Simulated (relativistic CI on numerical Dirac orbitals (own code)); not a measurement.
## Hyperfine structure of Th³⁹⁺, mass number 229

Computed by Dirac-Coulomb-Breit CI, separate exchange-only KLI orbitals for each configuration, a model potential for QED, unscaled Slater integrals (own radial code, finite nucleus).

CI space (outside the closed core [Ar] 3d10 4p6 4d10): 4s2.4f5, 4s2.4f4.5s, 4s2.4f4.5p, 4s2.4f3.5s2, 4s2.4f3.5s.5p, 4s.4f6, 4s2.4f3.5p2, 4s2.4f4.6s. Levels of other configurations are missing.

Nuclear spin I = 5/2, μ = 0.46 μN, Q = 3.11 b (tables of Stone and Pyykkö). The electronic factors are computed for point nuclear moments, without core polarisation or the Bohr-Weisskopf and QED corrections.

```
          Level  E (cm⁻¹)  A (MHz)  B (MHz)
4s2.4f5 6H°_7/2   64351.4     1475   -25600
4s2.4f5 6F°_1/2   93723.7     4375         
4s2.4f5 6H°_9/2   99447.5     1390   -19200
```

Levels with J = 0, under 50 % of one LS term, or S terms without an open s electron are left out. Small factors come from cancelling terms and can be off by tens of per cent or more.

At this charge energies of transitions that change n are usually good to better than 1 %, and those within a shell (Δn = 0) to a few per cent. Terms inside the open d or f shell come out 10 to 20 % too wide with unscaled integrals.

(1) Give the hyperfine levels of 4s2.4f5 6H°_7/2 relative to its centre of gravity.

Answers

(1) With K = F(F + 1) − I(I + 1) − J(J + 1), E = AK/2 + B[¾K(K + 1) − I(I + 1)J(J + 1)]/[2I(2I − 1)J(2J − 1)]: F = 1: -30320, F = 2: -20050, F = 3: -7389, F = 4: 4367, F = 5: 10830, F = 6: 6502 MHz.

LS names give the leading component of a level, which can be under half, so a name can repeat, a term be missing and a line seem to break the LS rules.

Cost: the run behind this needed 1 s of wall time on one thread (processor not recorded).
